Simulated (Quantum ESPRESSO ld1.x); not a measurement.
Species: the fermium ion Fm56+. Configuration: [Kr] 4d7 5s1 (not the ground configuration).

Calculated with ld1.x of Quantum ESPRESSO 7.5: scalar-relativistic Kohn-Sham, LDA (Slater exchange, Perdew-Wang correlation), spin-polarised, spherical densities, point nucleus; open shells are filled with parallel spins first.

Energy parts (eV):
total: -879834.8
kinetic: 1095537.8
electron-nucleus: -2135640.3
Hartree: 171315.9
exchange-correlation: -11048.2

Orbitals (lengths in bohr, moments of r in powers of bohr; r(max) is where P^2 peaks):
orbital  occ.  eigenvalue (eV)    r(max)
1s up       1          -145921  0.006894
1s down     1          -145919  0.006894
2s up       1         -30642.8   0.04217
2s down     1         -30637.6   0.04217
2p up       3         -25172.0   0.03709
2p down     3         -25167.2   0.03708
3s up       1         -10114.8    0.1198
3s down     1         -10111.0    0.1198
3p up       3         -8615.74    0.1247
3p down     3         -8611.66    0.1247
3d up       5         -7518.16    0.1021
3d down     5         -7513.14    0.1022
4s up       1         -4565.71    0.2566
4s down     1         -4554.35    0.2565
4p up       3         -4027.87    0.2744
4p down     3         -4016.52    0.2743
4d up       5         -3594.08    0.2705
4d down     2         -3582.55    0.2704
4f up       0         -3223.17    0.2209
4f down     0         -3213.16    0.2206
5s up       1         -2570.18    0.4648
5s down     0         -2559.21    0.4648
5p up       0         -2331.35    0.4975
5p down     0         -2320.63    0.4977
6s up       0         -1649.81    0.7428
6s down     0         -1644.01    0.7444

The highest occupied level is 5s up at -2570.2 eV. The configuration is held as typed, so some empty levels lie below it. Summed over all electrons, <r^2> = 1.897 bohr^2, which gives a Langevin (diamagnetic) susceptibility term of -1.5 x 10^-6 cm^3/mol. The density falls to 0.001 e/bohr^3 at r = 0.95 bohr.

The calculation behind this took 0.89 s of wall time on one thread (processor not recorded).
